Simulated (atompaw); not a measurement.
## terbium PAW (atompaw): all-electron and pseudo phase curves

Tb, PAW, made with atompaw 4.2.0.5 (PBE, scalar-relativistic). Core [Kr] 4d10, reference 4f9 5s2 5p6 5d0 6s2 6p0. Waves: 5s (bound): rc 1.45 bohr; 6s (bound): rc 2.90 bohr; 5p (bound): rc 1.65 bohr; 6p (bound, empty): rc 2.30 bohr; 5d (bound, empty): rc 2.90 bohr; 5d channel at 2.2 Ry: rc 2.90 bohr; 4f (bound): rc 1.35 bohr; 4f channel at 0.1 Ry: rc 1.35 bohr. Local part: troulliermartins scheme with l = 4 at 0.5 Ry, radius 2.30 bohr. Core correction: smooth core density matched at 1.50 bohr. Augmentation charge: sinc compensation charge, radius 2.70 bohr; PAW radius 2.90 bohr; waves and projectors: custom rrkj gramschmidtortho.

The phase is arctan(r·u′/u) with u = r·R(r), unwrapped; energies in Ry, scanned from -5 to 5 Ry. A pole is an energy at which the radial function vanishes at the test radius. The pseudo phase is shifted by a multiple of π to meet the all-electron one at the reference energy, and phase errors are pseudo minus all-electron; the curves can meet again beyond the range given. Levels narrower than the energy grid can be missing from the lists of poles.

Question: For each channel, where are the poles, and over which energies does the pseudopotential scatter like the atom?

Answer:

```json
{"channel": "s", "radius (bohr)": "2.91", "reference energy (Ry)": "-0.27", "poles, all-electron": "-3.44, 2.52", "poles, pseudo": "-3.44, 1.77", "unbroken range about the reference energy with phases within 0.05 rad": "below 1.1", "phase error 1 Ry above the reference energy (rad)": "-0.043"}
{"channel": "p", "radius (bohr)": "2.91", "reference energy (Ry)": "-0.09", "poles, all-electron": "-1.67, 3.87", "poles, pseudo": "-1.67, 3.63", "unbroken range about the reference energy with phases within 0.05 rad": "below 4.6", "phase error 1 Ry above the reference energy (rad)": "-0.006"}
{"channel": "d", "radius (bohr)": "2.91", "reference energy (Ry)": "-0.10", "poles, all-electron": "0.74", "poles, pseudo": "0.73", "unbroken range about the reference energy with phases within 0.05 rad": "below 3.0", "phase error 1 Ry above the reference energy (rad)": "-0.002"}
{"channel": "f", "radius (bohr)": "2.91", "reference energy (Ry)": "-0.22", "poles, all-electron": "-0.19, 3.56", "poles, pseudo": "-0.19, 3.59", "unbroken range about the reference energy with phases within 0.05 rad": "the whole range", "phase error 1 Ry above the reference energy (rad)": "+0.000"}
```

Phases in the s channel:

```tsv
E (Ry)	all-electron	pseudo
-5.00	1.396	1.394
-4.76	1.389	1.387
-4.52	1.380	1.378
-4.28	1.369	1.366
-4.04	1.351	1.349
-3.80	1.313	1.310
-3.56	0.798	0.787
-3.32	-1.693	-1.695
-3.08	-1.748	-1.750
-2.84	-1.772	-1.775
-2.60	-1.792	-1.794
-2.36	-1.811	-1.813
-2.12	-1.831	-1.834
-1.88	-1.855	-1.858
-1.64	-1.883	-1.886
-1.40	-1.919	-1.922
-1.16	-1.966	-1.969
-0.92	-2.032	-2.035
-0.68	-2.130	-2.132
-0.44	-2.289	-2.289
-0.20	-2.572	-2.572
0.04	-3.069	-3.078
0.28	-3.668	-3.696
0.52	-4.075	-4.113
0.76	-4.299	-4.342
1.00	-4.430	-4.478
1.24	-4.514	-4.569
1.48	-4.573	-4.639
1.72	-4.617	-4.699
1.96	-4.652	-4.759
2.20	-4.680	-4.833
2.44	-4.705	-4.948
2.68	-4.726	-5.224
2.92	-4.747	-6.327
3.16	-4.766	-7.328
3.40	-4.785	-7.573
3.64	-4.805	-7.674
3.88	-4.826	-7.730
4.12	-4.849	-7.768
4.36	-4.876	-7.796
4.60	-4.907	-7.819
4.84	-4.947	-7.838
```

Run time: the atompaw run behind this took 18 s of wall time on one thread (processor not recorded).
